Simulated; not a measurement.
Someone proposes this structure and relaxes it. ZrF3Cl, start shape: square pyramidal with the centre at the apex.

```xyz
5

Zr    -0.0847     0.0000     0.8539
Cl     2.5219     0.0000    -0.3616
F     -0.0847     2.1831    -0.1641
F     -2.2678     0.0000    -0.1641
F     -0.0847    -2.1831    -0.1641
```
Charge 0, spin multiplicity 1.

Calculation: B3LYP (VWN5)/def2-TZVP with def2 ECPs, restricted.

After 16 energy evaluations the energy has fallen by 206.5 kcal/mol and the intended bonds are there, in a shape that is tetrahedral. The end point (C3v): minimum.

Final distances Zr1–Cl2 2.357 Å, Zr1–F3 1.901 Å, Zr1–F4 1.901 Å, Zr1–F5 1.901 Å; angles at Zr1 109, 109, 109, 110, 110, 110°.

Bonds are judged by distance (1.2 times the sum of covalent radii, 1.32 for bridging hydrogen, 1.5 where pieces are held stiffly; atoms across a flat four-ring of two O, N, S or halogen bridges, and doubly bridged s-block atoms, are not joined).
